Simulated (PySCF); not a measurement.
One of the candidates below gave these computed data.

All candidates are C5H7FSSi.

- 13C NMR: chemical shifts (computed TMS as zero) by class: 106.3 (1 C), 82.4 (1 C), 78.9 (1 C), 26.7 (1 C), 24.6 (1 C) ppm [GIAO PBE0/pcSseg-1]
- UV, first state: lowest singlet excitation: 5.11 eV (243 nm, f = 0.030) [TDDFT CAM-B3LYP/def2-SVPD]
- UV, strongest line: among the 8 lowest singlet transitions: S5 at 5.85 eV (212 nm, f = 0.067) [TDDFT CAM-B3LYP/def2-SVPD]
- Triplet: lowest triplet excitation (Tamm–Dancoff): 4.34 eV [TDA CAM-B3LYP/def2-SVPD]
- Rotational structure: rotational constants A, B, C: 2.072, 1.001, 0.888 GHz [GFN2-xTB]
- Polarisability: 105.5 au [CAM-B3LYP/def2-SVPD]

The electronic properties come from PySCF, for the isolated species, density fitting. Levels stand in brackets. Isolated species at its GFN2-xTB geometry (one conformer only). Each NMR value is the plain mean over a class of atoms that symmetry, rotation or inversion makes alike.

**Question.** Which candidate is it?
A. `C#CC/C(=C/F)S[SiH3]`
B. `C#C[Si@@H]1[C@H](F)[C@@H]1SC`
C. `CSC1=CC(F)=C[SiH2]1`
D. `C#C/C=C(\[SiH2]F)SC`

**Answer.** B. It is `C#C[Si@@H]1[C@H](F)[C@@H]1SC`. Numbering: `[CH:1]#[C:2][Si@@H:3]1[C@H:4]([F:5])[C@@H:6]1[S:7][CH3:8]`. Its formula, C5H7FSSi, gives 3 degrees of unsaturation: 1 ring and 2 π bonds in the structure found. 5 carbons fall into 5 classes; from least to most shielded: terminal alkyne carbon [C1] (106.3 ppm), sp3 C–F carbon [C4] (82.4 ppm), alkyne carbon [C2] (78.9 ppm), ring sp3 carbon bound to sulfur [C6] (26.7 ppm), S-methyl carbon [C8] (24.6 ppm). The optimised geometry has point group C1 and is an asymmetric top.

The others, at the same levels:
- `CSC1=CC(F)=C[SiH2]1` fails: its computed 13C shifts are 182.9 (1 C), 163.6 (1 C), 132.9 (1 C), 89.4 (1 C), 22.2 (1 C) ppm, rotational constant A is 2.925 GHz (against 2.072 GHz) and smallest rotational constant is 0.696 GHz (against 0.888 GHz).
- `C#C/C=C(\[SiH2]F)SC` fails: its computed 13C shifts are 162.4 (1 C), 124.7 (1 C), 94.5 (1 C), 85.0 (1 C), 20.8 (1 C) ppm, rotational constant A is 1.923 GHz (against 2.072 GHz) and smallest rotational constant is 0.709 GHz (against 0.888 GHz).
- `C#CC/C(=C/F)S[SiH3]` fails: its computed 13C shifts are 157.6 (1 C), 121.3 (1 C), 82.5 (1 C), 80.4 (1 C), 24.9 (1 C) ppm, lowest singlet excitation is 5.61 eV (221 nm, f = 0.002) (against 5.11 eV) and lowest triplet excitation (Tamm–Dancoff) is 4.05 eV (against 4.34 eV).

Each candidate is one conformer, not necessarily the lowest. Dipoles, sizes and rotational constants follow the conformer. The torsions of the flexible species, by atom-mapped SMILES:
- `[CH:1]#[C:2][Si@@H:3]1[C@H:4]([F:5])[C@@H:6]1[S:7][CH3:8]`: C4–C6–S7–C8 68°
- `[CH3:1][S:2][C:3]1=[CH:4][C:5]([F:6])=[CH:7][SiH2:8]1`: C1–S2–C3–C4 180°
- `[CH:1]#[C:2]/[CH:3]=[C:4](\[SiH2:5][F:6])[S:7][CH3:8]`: C3–C4–Si5–F6 -122°, C3–C4–S7–C8 162°
- `[CH:1]#[C:2][CH2:3]/[C:4](=[CH:5]/[F:6])[S:7][SiH3:8]`: C2–C3–C4–C5 1°, C3–C4–S7–Si8 -177°

Time and hardware: 8 timed runs behind this (inputs of 15 atoms) needed 24 s to 1.9 min of wall time each (median 81 s), on one thread of various Arm Neoverse and Intel Xeon processors (where recorded). Among them: PBE0/pcSseg-1 NMR shielding (4 runs), 24 s to 1.8 min each; TDDFT CAM-B3LYP/def2-SVPD (2 runs), 71 s to 1.9 min each; TDDFT B3LYP/def2-SVPD, 1.9 min. The times give a sense of scale, and aren't a controlled comparison. Some hosts were shared, so the times are rough.
